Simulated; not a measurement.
Start from `IC1CO1` and change one atom or group to get `[SiH3]C1CO1`.

PBE0-D4/def2-TZVP geometries, multiplicity 1.

Elements past krypton have def2 core potentials.

| property | `IC1CO1` |
| --- | --- |
| ideal-gas entropy at 298 K and 1 bar (rigid rotor, harmonic PBE0-D4/def2-TZVP) / J/(mol·K) | 299 |
| size of the dipole moment (B3LYP/def2-TZVPP) / D | 2.04 |
| HOMO energy (ωB97M-V/def2-TZVPP) / eV | -9.60 |
| HOMO–LUMO gap (B3LYP/def2-TZVPP) / eV | 6.02 |
| HOMO energy (PBE/def2-TZVPP) / eV | -6.25 |
| HOMO energy (B3LYP/def2-TZVPP) / eV | -7.20 |

(1) Give the same properties after the change, and the shifts. (An estimate is asked.)

Answers

(1) The calculation gave: 
```
                                                                                  property  `[SiH3]C1CO1`  shift
ideal-gas entropy at 298 K and 1 bar (rigid rotor, harmonic PBE0-D4/def2-TZVP) / J/(mol·K)            303      4
                                          size of the dipole moment (B3LYP/def2-TZVPP) / D           1.71  -0.33
                                                     HOMO energy (ωB97M-V/def2-TZVPP) / eV         -10.20  -0.60
                                                     HOMO–LUMO gap (B3LYP/def2-TZVPP) / eV           7.96   1.94
                                                         HOMO energy (PBE/def2-TZVPP) / eV          -6.21   0.04
                                                       HOMO energy (B3LYP/def2-TZVPP) / eV          -7.56  -0.36
```

With PBE0 the HOMO falls by 0.38 eV and the LUMO rises by 1.57 eV, so the gap widens by about 1.95 eV. PBE moves the HOMO by 0.04 eV and ωB97M-V by -0.60 eV. The zero-point energy changes by 65.0 kJ/mol with +9 modes. Dipoles are sizes alone; their direction can turn.

B3LYP here is the variant with VWN-RPA as its local correlation; programs differ in this.

Spin–orbit coupling is left out; it splits and shifts lone-pair levels of the heavy atoms by tenths of an eV.

Positive LUMOs are unbound, so they and the gaps depend on the basis.

Wall-clock times of runs on species here (7 to 10 atoms): PBE0-D4/def2-TZVPP single point (2 runs), 3.2 to 3.4 s each; B97M-V/def2-TZVPP single point (2 runs), 11 to 12 s each; wB97M-V/def2-TZVPP single point (2 runs), 13 to 14 s each; PBE0-D4/def2-TZVP relaxation (2 runs), 25 to 31 s each; PBE0-D4/def2-TZVP vibrational analysis (2 runs), 2 to 2.2 min each. They ran on 2 to 4 threads of Arm Neoverse V1 (where recorded). Some hosts were shared, so the times are rough. The program was a development build.
